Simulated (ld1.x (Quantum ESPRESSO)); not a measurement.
## u(r) = r·R(r): atom against pseudo-atom (francium)

Columns: radius, all-electron u(r) and pseudo u(r) of the 6p shell (level -14.71 eV) of francium in the configuration [Xe] 4f14 5d10 6s2 6p6 6d0 7s0.5 7p0; PW91, scalar-relativistic, RRKJ scheme, ld1.x (Quantum ESPRESSO) 7.5.

```json
{"r (bohr)": "0.210", "all-electron": "0.1050", "pseudo": "0.0156"}
{"r (bohr)": "0.420", "all-electron": "0.0204", "pseudo": "0.0626"}
{"r (bohr)": "0.630", "all-electron": "-0.3773", "pseudo": "0.1408"}
{"r (bohr)": "0.840", "all-electron": "-0.2656", "pseudo": "0.2471"}
{"r (bohr)": "1.050", "all-electron": "0.0717", "pseudo": "0.3729"}
{"r (bohr)": "1.260", "all-electron": "0.3913", "pseudo": "0.5040"}
{"r (bohr)": "1.470", "all-electron": "0.6122", "pseudo": "0.6221"}
{"r (bohr)": "1.680", "all-electron": "0.7324", "pseudo": "0.7097"}
{"r (bohr)": "1.890", "all-electron": "0.7742", "pseudo": "0.7550"}
{"r (bohr)": "2.100", "all-electron": "0.7624", "pseudo": "0.7553"}
{"r (bohr)": "2.310", "all-electron": "0.7175", "pseudo": "0.7177"}
{"r (bohr)": "2.520", "all-electron": "0.6547", "pseudo": "0.6559"}
{"r (bohr)": "2.730", "all-electron": "0.5842", "pseudo": "0.5844"}
{"r (bohr)": "2.940", "all-electron": "0.5128", "pseudo": "0.5128"}
{"r (bohr)": "3.150", "all-electron": "0.4445", "pseudo": "0.4445"}
{"r (bohr)": "3.360", "all-electron": "0.3816", "pseudo": "0.3816"}
{"r (bohr)": "3.570", "all-electron": "0.3251", "pseudo": "0.3251"}
{"r (bohr)": "3.780", "all-electron": "0.2754", "pseudo": "0.2754"}
{"r (bohr)": "3.990", "all-electron": "0.2321", "pseudo": "0.2321"}
{"r (bohr)": "4.200", "all-electron": "0.1949", "pseudo": "0.1949"}
{"r (bohr)": "4.410", "all-electron": "0.1632", "pseudo": "0.1632"}
{"r (bohr)": "4.620", "all-electron": "0.1362", "pseudo": "0.1362"}
{"r (bohr)": "4.830", "all-electron": "0.1134", "pseudo": "0.1134"}
{"r (bohr)": "5.040", "all-electron": "0.0943", "pseudo": "0.0943"}
{"r (bohr)": "5.250", "all-electron": "0.0782", "pseudo": "0.0782"}
{"r (bohr)": "5.460", "all-electron": "0.0647", "pseudo": "0.0647"}
```

Task: How many radial nodes do the two functions have?

Result: The all-electron 6p function has n − l − 1 = 4 (the table is too coarse to show those close to the nucleus); the pseudo-wave has 0, since the states of the same l below it are removed with the core.

Task: At about which radius was the pseudo-wave matched?

Result: 2.85 bohr, where the columns begin to agree (steps of 0.21 bohr).

Task: Is the pseudo-wave norm-conserving?

Result: Yes: the RRKJ scheme keeps the norm inside the radius equal to the all-electron one, which fixes the energy derivative of the logarithmic derivative at the level.

Time and hardware: the calculation behind this needed 8.1 s of wall time on one thread (processor not recorded).
